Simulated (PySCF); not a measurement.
# Heavy-atom effects in Mo(CO)6 ([O+]#[C-]->[Mo](<-[C-]#[O+])(<-[C-]#[O+])(<-[C-]#[O+])(<-[C-]#[O+])<-[C-]#[O+], C$_{6}$MoO$_{6}$)

Bonds: Mo1-C2 2.053 Å, Mo1-C4 2.053 Å, Mo1-C6 2.053 Å, Mo1-C8 2.053 Å, Mo1-C10 2.053 Å, Mo1-C12 2.053 Å, C2-O3 1.141 Å, C4-O5 1.141 Å, C6-O7 1.141 Å, C8-O9 1.141 Å, C10-O11 1.141 Å, C12-O13 1.141 Å.

Level of theory for the GIAO shieldings: PBE/pcJ-1 (dyall-v2z on Mo), no solvent, finite nuclei, PBE0-D3(BJ)/def2-SVP geometry (PySCF 2.14 with density-fitted X2C routines).

Equivalent atoms are averaged.

Isotropic shieldings, spin-free X2C:
```tsv
atoms	σ (ppm)
Mo1	1390
O3/O5/O7/O9/O11/O13	-85.4
C2/C4/C6/C8/C10/C12	-25.3
```

(1) Give the shieldings of the two-component calculation and the changes.

(2) How much does spin–orbit coupling lower the total energy, and what happens to the HOMO–LUMO gap?

Results:

(1) 
| atoms | place against the nearest atom past Zn | spin change | σ, full (ppm) |
| --- | --- | --- | --- |
| Mo1 | itself | +461 | 1851 |
| O3/O5/O7/O9/O11/O13 | 2 bonds away | +2.8 | -82.6 |
| C2/C4/C6/C8/C10/C12 | bonded | +5.6 | -19.7 |

Spin change: spin–orbit X2C less spin-free X2C; at a heavy nucleus it also holds the spin-dependent field terms, which shield all compounds of the element alike (a few ppm at F already). At C2/C4/C6/C8/C10/C12 (bonded): shielded by 5.6 ppm, so its chemical shift falls against a spin-free estimate.

(2) With screened-nuclear spin–orbit coupling the energy falls by 7.2 eV, nearly all of it in the cores of the heavy atoms; the gap goes from 3.68 to 3.63 eV.

Of two timed runs behind this (PBE/pcJ-1 Mo:dyall-v2z NMR shielding; inputs of 13 atoms), the shorter needed 4.4 min of wall time and the longer 11 min, on one thread of Intel Xeon Platinum 8259CL. The hosts were shared, so the times are rough.
